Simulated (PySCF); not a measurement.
Structure problem from calculated spectra and properties.

Elements present: C, H, N and O. Monoisotopic mass: 120.0324 u.

* UV, first state: lowest singlet excitation: 5.00 eV (248 nm, f = 0.019) [TDDFT wB97X-D/def2-SVPD]
* Polarisability: 84.5 au [wB97X-D/def2-SVPD]
* UV, strongest line: among the 8 lowest singlet transitions: S4 at 6.79 eV (183 nm, f = 0.333) [TDDFT wB97X-D/def2-SVPD]
* Rotational structure: rotational constants A, B, C: 4.571, 1.015, 0.830 GHz [GFN2-xTB]
* Couplings: largest of the computed one-bond spin–spin couplings (means over like bonds): 13C–1H +210.6, 13C–1H +204.8, 13C–1H +194.8, 13C–1H +187.4 Hz [B3LYP/pcJ-1, spin–dipole term left out]
* NMR, other nuclei: isotropic shieldings of nuclei other than C and H, by class: -56 (1 N), 35 (1 N), -176 (1 O) ppm [GIAO PBE0/pcSseg-1]
* Triplet: lowest triplet excitation (Tamm–Dancoff): 3.56 eV [TDA wB97X-D/def2-SVPD]
* 1H NMR: chemical shifts (computed TMS as zero) by class: 8.88 (1 H), 8.00 (1 H), 6.90 (1 H), 6.83 (1 H) ppm [GIAO PBE0/pcSseg-1]
* 13C NMR: chemical shifts (computed TMS as zero) by class: 161.9 (1 C), 131.2 (1 C), 124.9 (1 C), 124.2 (1 C), 119.2 (1 C), 107.0 (1 C) ppm [GIAO PBE0/pcSseg-1]
* Dipole: 5.16 D [wB97X-D/def2-SVPD]

Electronic properties: PySCF, gas phase, density fitting. Levels stand in brackets. Isolated species at its GFN2-xTB geometry (one conformer only). NMR classes are plain means over equivalent atoms (diastereotopic ones count apart unless rotation or inversion swaps them), as if these changed places fast.

**Question.** Which formula fits the mass and the elements?

**Answer.** C6H4N2O (calculated 120.0324). No other formula that holds each of these elements comes within 0.0003 u with a fitting electron parity and a possible valence count.

**Question.** What is the compound? Reason from the data.

**Answer.** Numbering: `[N:1]#[C:2][c:3]1[cH:4][cH:5][n:6]([CH:7]=[O:8])[cH:9]1`. Its formula, C6H4N2O, gives 6 degrees of unsaturation: 1 ring and 5 π bonds in the structure found (Kekulé form). 6 carbons fall into 6 classes; from least to most shielded: amide carbonyl carbon [C7] (161.9 ppm), aromatic CH next to a ring nitrogen [C9] (131.2 ppm), aromatic CH next to a ring nitrogen [C5] (124.9 ppm), aromatic CH carbon [C4] (124.2 ppm), nitrile carbon [C2] (119.2 ppm), substituted aromatic carbon [C3] (107.0 ppm). Hydrogen classes from least to most shielded: 1 H on an amide carbonyl carbon, C7 (8.88 ppm), 1 H on an aromatic CH next to a ring nitrogen, C9 (8.00 ppm), 1 H on an aromatic CH next to a ring nitrogen, C5 (6.90 ppm), 1 H on an aromatic CH carbon, C4 (6.83 ppm). The other shieldings belong to: -56 ppm, nitrile nitrogen [N1]; 35 ppm, pyrrole-type nitrogen [N6]; -176 ppm, amide oxygen [O8]. The couplings run between: +210.6 Hz, amide carbonyl carbon [C7] and its hydrogen; +204.8 Hz, aromatic CH next to a ring nitrogen [C9] and its hydrogen; +194.8 Hz, aromatic CH next to a ring nitrogen [C5] and its hydrogen; +187.4 Hz, aromatic CH carbon [C4] and its hydrogen. The optimised geometry has point group Cs and is an asymmetric top. Structure: `N#Cc1ccn(C=O)c1`. Computed isomers that give other values at the same levels: `C=Nc1occc1C#N` (13C chemical shifts (computed TMS as zero) by class: 167.1 (1 C), 153.9 (1 C), 144.8 (1 C), 123.4 (1 C), 117.7 (1 C), 105.3 (1 C) ppm); `N#Cc1cc(O)ccn1` (13C chemical shifts (computed TMS as zero) by class: 170.0 (1 C), 157.5 (1 C), 140.7 (1 C), 122.7 (1 C), 121.6 (1 C), 117.8 (1 C) ppm); `C=C(C#CC#N)NC=O` (13C chemical shifts (computed TMS as zero) by class: 157.2 (1 C), 129.4 (1 C), 116.3 (1 C), 111.7 (1 C), 82.8 (1 C), 76.5 (1 C) ppm). The assignments are read from this structure; whether some other isomer fits the data as well wasn't checked.

Conformer computed: `[N:1]#[C:2][c:3]1[cH:4][cH:5][n:6]([CH:7]=[O:8])[cH:9]1`: C5–N6–C7–O8 180°.

Wall time of the runs with 13 atoms in the input: TDDFT wB97X-D/def2-SVPD, 78 s; PBE0/pcSseg-1 NMR shielding (4 runs), 25 to 99 s each; B3LYP/pcJ-1 indirect spin-spin coupling, 97 s. They ran on one thread of various Arm Neoverse and Intel Xeon processors (where recorded). Each time covers all that its run computed. Some hosts were shared with other jobs, which can slow a run.
